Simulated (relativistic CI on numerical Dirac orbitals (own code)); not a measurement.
Line list: Electric-dipole lines, Rn I

Computed by Dirac-Coulomb-Breit CI, separate exchange-only KLI orbitals for each configuration, model QED, valence Slater integrals scaled by 0.85, configuration energies shifted to the measured levels that pair with them (semi-empirical) (own radial code, finite nucleus).

CI space (outside the closed core [Xe] 4f14 5d10 6s2): 6p6, 6p5 7s, 6p5 7p, 6p5 6d, 6p5 8s, 6p4 6d2, 6p5 8p, 6p5 7d, 6p5 5f, 6p5 8d, 6p5 6f, 6p5 5g, 6p5 7f, 6p5 8f. Levels of other configurations are missing.

| λ vac (nm) | Lower | Upper | A (s⁻¹) | E lower (cm⁻¹) | E upper (cm⁻¹) |
| --- | --- | --- | --- | --- | --- |
| 177.86 | 6p6 1S_0 [1] | 6p5 7s 1P°_1 [3] | 3.02e+08 | 0.0 | 56224.4 |
| 707.60 | 6p5 7s 3P°_2 [2] | 6p5 7p 3P_2 [10] | 3.42e+07 | 54620.3 | 68752.6 |
| 745.20 | 6p5 7s 3P°_2 [2] | 6p5 7p 3D_3 [7] | 6.25e+07 | 54620.3 | 68039.5 |
| 750.48 | 6p5 7s 1P°_1 [3] | 6p5 7p 1S_0 [12] | 5.03e+07 | 56224.4 | 69549.2 |
| 798.20 | 6p5 7s 1P°_1 [3] | 6p5 7p 3P_2 [10] | 1.74e+07 | 56224.4 | 68752.6 |
| 801.24 | 6p5 7s 3P°_2 [2] | 6p5 7p 3D_2 [5] | 1.82e+07 | 54620.3 | 67101.0 |
| 820.64 | 6p5 7s 1P°_1 [3] | 6p5 7p 1P_1 [8] | 5.37e+07 | 56224.4 | 68410.0 |
| 839.24 | 6p5 7s 3P°_2 [2] | 6p5 7p 3S_1 [4] | 5.21e+07 | 54620.3 | 66535.9 |
| 919.40 | 6p5 7s 1P°_1 [3] | 6p5 7p 3D_2 [5] | 2.36e+07 | 56224.4 | 67101.0 |

Terms are leading LS components. Brackets give the number of a level in order of energy, since labels repeat. The list gives strong lines, with weight on those to low levels, without configurations that were not tied to measured data, without lines whose two gauges differ by over a factor of 2.5, among the lowest 81 of 236 levels, so that lines to higher ones, which can be the strongest, are missing, and without lines across small gaps between configurations. Levels whose partners in the same complex of configurations lie outside the list can be far off, and so can their lines. Rates are taken at the computed energies, electric ones in the length gauge.

Configurations whose levels could be paired with our table of measured levels were shifted onto them, all but the ground configuration, by the median error of their levels; single terms can still be off by 1,000 to 2,000 cm⁻¹ or more, and rates follow the energies as ν³ (E1, M1) or ν⁵ (E2). The others borrow a shift and can be off by several thousand cm⁻¹ or more. The fine structure of a lone outer electron comes out too small, for d and f at times inverted, and misplaced configurations move strength between like terms. 9 of the 10 excited levels that our extract of the measured tables holds in this range could be paired (the sources list more); they are missed by 137 cm⁻¹ on average and 393 at most, after the shifts were fitted to these levels, and levels without a partner can miss by more.

**Question.** From the table, what is the radiative lifetime of 6p5 7p 3P_2?

**Answer.** The listed rates from this level add up to about 5.16e+07 s⁻¹, 100 % of its decay; with all channels τ = 1.94e-08 s.

LS names give the leading component of a level, which can be under half, so a name can repeat, a term be missing and a line seem to break the LS rules.

Cost: the run behind this took 3.1 s of wall time on one thread (processor not recorded).
